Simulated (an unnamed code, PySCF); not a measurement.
Gas-phase reaction R1 + 2 R2 → P1 + 2 P2, each structure at its B3LYP-D3(BJ)/def2-SVP stationary point, reached from a drawn start (curvature not checked).
P1, C4H14Al2O2 (SMILES [CH3][Al]([CH3])[OH].[CH3][Al]([CH3])[OH]) (charge 0, multiplicity 1):
```xyz
22

Al     0.00021    -0.00123    -1.43416
Al     0.00035    -0.00002     1.43460
O      1.22148     0.01850     0.00013
H      2.03119     0.54075    -0.00008
O     -1.22073    -0.02162     0.00025
H     -2.03001    -0.54440     0.00054
C      0.06906     1.72398    -2.36409
H     -0.77768     1.84791    -3.06233
H      0.03779     2.57481    -1.66143
H      0.98685     1.83285    -2.97002
C     -0.06894    -1.72533    -2.36613
H     -0.03843    -2.57715    -1.66462
H     -0.98682    -1.83235    -2.97227
H      0.77774    -1.84919    -3.06449
C      0.07093     1.72611     2.36272
H      0.02805     2.57605     1.65968
H     -0.76796     1.84695     3.07071
H      0.99537     1.83928     2.95760
C     -0.07130    -1.72346     2.36762
H     -0.99581    -1.83408     2.96287
H     -0.02887    -2.57554     1.66716
H      0.76754    -1.84283     3.07594
```
R1, C4H16Al2N2 (SMILES [CH3][Al]([CH3])[NH2].[CH3][Al]([CH3])[NH2]) (charge 0, multiplicity 1, Z-matrix in Å and degrees):
```
N
H 1 1.0220
H 1 1.0220 2 106.22
Al 1 1.9786 2 114.54 3 127.42
C 4 1.9691 1 109.68 2 -131.56
H 5 1.1047 4 112.14 1 -167.44
H 5 1.1047 6 106.43 4 122.95
H 5 1.1053 6 106.82 7 113.84
C 4 1.9691 5 124.39 6 59.80
H 9 1.1047 4 112.13 5 -59.82
H 9 1.1047 10 106.43 4 -122.94
H 9 1.1053 10 106.82 11 -113.84
Al 1 1.9787 2 114.52 3 -127.40
C 13 1.9691 1 109.70 2 131.54
H 14 1.1047 13 112.13 1 -73.17
H 14 1.1047 15 106.43 13 122.93
H 14 1.1053 15 106.82 16 113.84
C 13 1.9691 14 124.37 15 59.60
H 18 1.1047 13 112.12 14 59.69
H 18 1.1047 19 106.43 13 122.93
H 18 1.1053 19 106.82 20 113.84
N 13 1.9786 14 109.70 15 -167.65
H 22 1.0220 13 114.55 14 -8.55
H 22 1.0220 23 106.22 13 127.41
```
R2, H2O (SMILES O) (charge 0, multiplicity 1):
```xyz
3

O      0.0000     0.0000     0.4007
H      0.0000     0.7570    -0.2004
H      0.0000    -0.7570    -0.2004
```
P2, NH3 (SMILES N) (charge 0, multiplicity 1):
```xyz
4

N      0.00000    -0.00002     0.30627
H      0.00000     0.93747    -0.10213
H      0.81190    -0.46878    -0.10212
H     -0.81190    -0.46878    -0.10212
```

P less R. No zero-point or thermal terms. One arrangement of each flexible species, with no search for the lowest. No counterpoise correction.

Cores are frozen in the correlated methods.

Programs: the unnamed code with Gaussian orbitals; PySCF for the D3/D4 terms. No computed number here is a measurement.

```csv
level,reaction energy (kcal/mol)
HF/cc-pV(Q+d)Z,-26.26
PBE/def2-TZVPP,-19.72
PBE-D4/def2-TZVPP,-17.93
BLYP-D3(BJ)/def2-TZVPP,-20.43
PBE0-D4/def2-TZVPP,-18.06
MP2/cc-pV(D+d)Z,-22.22
MP2/cc-pV(T+d)Z,…
CCSD/cc-pV(D+d)Z,…
CCSD(T)/cc-pV(D+d)Z,…
```

Task: Some entries are withheld; supply them.

Result: 
- MP2/cc-pV(T+d)Z, reaction energy (kcal/mol): -20.31
- CCSD/cc-pV(D+d)Z, reaction energy (kcal/mol): -23.25
- CCSD(T)/cc-pV(D+d)Z, reaction energy (kcal/mol): -22.64
